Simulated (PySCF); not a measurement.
Compound: BCl2GeH7Si2.
Cartesian coordinates in Å at the PBE0-D3(BJ)/def2-SVP level; atoms count from 1:
```
atom  x, y, z in Å
Cl1   -0.4155    2.7098    0.7320
B2    -1.5047    1.7542   -0.2547
Cl3   -2.2759    2.5211   -1.6218
Si4   -1.7307   -0.2050    0.1522
Si5    0.2501   -1.2442   -0.5724
Ge6    2.1489   -0.2992    0.5197
H7    -2.9184   -0.7953   -0.5375
H8    -1.8453   -0.4128    1.6297
H9     0.1826   -2.7124   -0.2888
H10    0.3906   -1.0557   -2.0510
H11    1.8953   -0.1798    2.0330
H12    3.3811   -1.1962    0.2945
H13    2.4482    1.0997   -0.0449
```

Computed with PySCF at PBE0/pcSseg-1, non-relativistic, on one gas-phase PBE0-D3(BJ)/def2-SVP geometry that isn't relaxed in the solvent. The solvent is an IEF-PCM continuum (Bondi radii, 1.10 Å for H, scaled by 1.2). The model holds no explicit solvent molecules, cavitation or dispersion. Spin–orbit coupling is left out although an atom past zinc is present.

```
run  E − E(gas) (kcal/mol)  HOMO (eV)  HOMO–LUMO gap (eV)  dipole (D)
gas                   0.00      -8.06                5.75        0.75
  P                  -0.66      -7.91                5.73        0.96
  Q                  -0.94      -7.87                5.73        1.05
```

Task: The runs were made in chloroform and water. Which run belongs to which solvent?

Result: P = chloroform, Q = water. The dielectric constants are 4.711 (chloroform), 78.36 (water), and the energy falls further as ε rises. In this model the ground state sees the solvent through ε alone.

Task: How constant is the ratio of the lowering to (ε − 1)/(2ε + 1)?

Result: 
| solvent | (ε − 1)/(2ε + 1) | E − E(gas) (kcal/mol) | ratio (kcal/mol) | polarisation term (kcal/mol) |
| --- | --- | --- | --- | --- |
| chloroform | 0.356 | -0.66 | -1.8 | -0.70 |
| water | 0.490 | -0.94 | -1.9 | -1.03 |

The ratio changes by +3.9 % in size from chloroform to water. The polarisation term is half the interaction of the solute with the induced surface charges.

Cost: 3 timed runs behind this (PBE0/pcSseg-1 NMR shielding; inputs of 13 atoms) took 45 to 73 s of wall time each, on one thread of Arm Neoverse N1. The hosts were shared with other jobs, which can slow a run.
